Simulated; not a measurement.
Values are calculated unless marked as measured or tabulated.
Pu, configuration [Rn] 5f6 7s2. Code: a radial shooting solver on a logarithmic mesh with Libxc functionals. Model: scalar-relativistic Kohn-Sham, BLYP, spin-polarised, spherical densities, point nucleus; open shells are filled with parallel spins first (spin-orbit coupling, left out, can overturn this in heavy ions).

Unscreened Slater integrals over Kohn-Sham orbitals (hartree). They are taken over the spin-up orbitals. Empty in this configuration: 6d.

integral       value
F0(5f,5f)    0.65640
F2(5f,5f)    0.31648
F4(5f,5f)    0.20355
F6(5f,5f)    0.14836
F0(5f,7s)    0.28100
G3(5f,7s)   0.019159
F0(5f,6p)    0.55655
F2(5f,6p)    0.25272
G2(5f,6p)    0.18126
G4(5f,6p)    0.13058
F0(5f,6s)    0.64014
G3(5f,6s)    0.20935
F0(5f,6d)    0.33635
F2(5f,6d)   0.099801
F4(5f,6d)   0.052100
G1(5f,6d)   0.066785
G3(5f,6d)   0.045787
G5(5f,6d)   0.033355
F0(7s,7s)    0.22178
F0(7s,6p)    0.27565
G1(7s,6p)   0.025564
F0(7s,6s)    0.28142
G0(7s,6s)  0.0097109
F0(7s,6d)    0.23502
G2(7s,6d)   0.098971
F0(6p,6p)    0.50918
F2(6p,6p)    0.27707
F0(6p,6s)    0.55981
G1(6p,6s)    0.34425
F0(6p,6d)    0.32779
F2(6p,6d)    0.13301
G1(6p,6d)    0.13284
G3(6p,6d)   0.082028
F0(6s,6s)    0.63658
F0(6s,6d)    0.33879
G2(6s,6d)   0.057853
F0(6d,6d)    0.25822
F2(6d,6d)    0.12628
F4(6d,6d)   0.080770

Derived for the open shells (J is the average intra-shell exchange parameter used in DFT+U). 5f: F4/F2 = 0.643, F6/F2 = 0.469, J = (286 F2 + 195 F4 + 250 F6)/6435 = 0.02600 hartree.

Run time: the run behind this needed 0.32 s (wall time) on one thread (processor not recorded).
